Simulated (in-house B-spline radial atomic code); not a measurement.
Inner levels of curium as electrons are removed. A shift is the extra binding of the orbital against the neutral atom ([Rn] 5f7 6d1 7s2). Computed with a B-spline radial code for spherical atoms: non-relativistic Hartree-Fock, average of the configuration, point nuclei.

This level leaves out relativity, spin-orbit splitting included, which matters for heavy ions.

```csv
ion,configuration,shift of 3d (eV),shift of 3p (eV),shift of 3s (eV),radius of 3d (bohr),radius of 3p (bohr),radius of 3s (bohr),Σ<r²> (bohr²),change of density at nucleus (bohr⁻³)
Cm63+,[Ar] 3d10 4s2 4p3,3623.54,3574.75,3556.98,0.13027,0.15073,0.15916,0.95683,1313.86
Cm64+,[Ar] 3d10 4s2 4p2,3722.72,3670.59,3652.37,0.13013,0.15059,0.15901,0.85176,1430.13
Cm65+,[Ar] 3d10 4s2 4p1,3822.55,3767.02,3748.34,0.12998,0.15045,0.15885,0.74819,1547.77
Cm66+,[Ar] 3d10 4s2,3923.02,3864.04,3844.89,0.12984,0.1503,0.1587,0.6461,1666.8
Cm67+,[Ar] 3d10 4s1,?,?,?,?,?,?,?,?
Cm68+,[Ar] 3d10,?,?,?,?,?,?,?,?
Cm69+,[Ar] 3d9,4299.48,4215.7,4186.73,0.12885,0.1494,0.15801,0.41627,-3587.28
```

(1) Fill in the row of Cm67+.

(2) Fill in the row of Cm68+.

## Answers

(1) shift of 3d (eV): 4022.1; shift of 3p (eV): 3960.1; shift of 3s (eV): 3937.76; radius of 3d (bohr): 0.1297; radius of 3p (bohr): 0.15017; radius of 3s (bohr): 0.15871; Σ<r²> (bohr²): 0.54211; change of density at nucleus (bohr⁻³): -1050.53.

(2) shift of 3d (eV): 4121.77; shift of 3p (eV): 4056.7; shift of 3s (eV): 4031.14; radius of 3d (bohr): 0.12956; radius of 3p (bohr): 0.15004; radius of 3s (bohr): 0.15861; Σ<r²> (bohr²): 0.43948; change of density at nucleus (bohr⁻³): -3815.12.

Time and hardware: 8 timed runs behind this took 0.03 to 0.15 s of wall time each (median 0.05 s), on one thread (processor not recorded).
